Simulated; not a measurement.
Values are calculated unless marked as measured or tabulated.
Pb+, configuration [Xe] 4f14 5d10 6s1 6p1 6d1 (not the ground configuration). Level of theory: scalar-relativistic Kohn-Sham, PBE, spin-polarised, spherical densities, finite nucleus; open shells are filled with parallel spins first (spin-orbit coupling, left out, can overturn this in heavy ions); Fermi nuclear charge, rms radius 5.5012 fm (a radial shooting solver on a logarithmic mesh with Libxc functionals).

Unscreened Slater integrals over Kohn-Sham orbitals (hartree). They are taken over the spin-up orbitals.

integral,value
"F0(6d,6d)",0.18346
"F2(6d,6d)",0.097739
"F4(6d,6d)",0.064815
"F0(6d,6p)",0.22071
"F2(6d,6p)",0.092125
"G1(6d,6p)",0.086928
"G3(6d,6p)",0.054582
"F0(6d,6s)",0.22870
"G2(6d,6s)",0.032722
"F0(6d,5d)",0.23793
"F2(6d,5d)",0.038998
"F4(6d,5d)",0.015143
"G0(6d,5d)",0.0081554
"G2(6d,5d)",0.0099875
"G4(6d,5d)",0.0080822
"F0(6p,6p)",0.32041
"F2(6p,6p)",0.17419
"F0(6p,6s)",0.35585
"G1(6p,6s)",0.21804
"F0(6p,5d)",0.39459
"F2(6p,5d)",0.12451
"G1(6p,5d)",0.050489
"G3(6p,5d)",0.042204
"F0(6s,6s)",0.41248
"F0(6s,5d)",0.48716
"G2(6s,5d)",0.10566
"F0(5d,5d)",0.69814
"F2(5d,5d)",0.36397
"F4(5d,5d)",0.24252

Derived for the open shells (J is the average intra-shell exchange parameter used in DFT+U). 6p: J = F2/5 = 0.03484 hartree. 6d: Racah B = F2/49 - 5 F4/441 = 0.001260 hartree, C = 35 F4/441 = 0.005144 hartree, C/B = 4.08, F4/F2 = 0.663, J = (F2 + F4)/14 = 0.01161 hartree.

Timing: the run behind this took 0.3 s on one thread (processor not recorded).
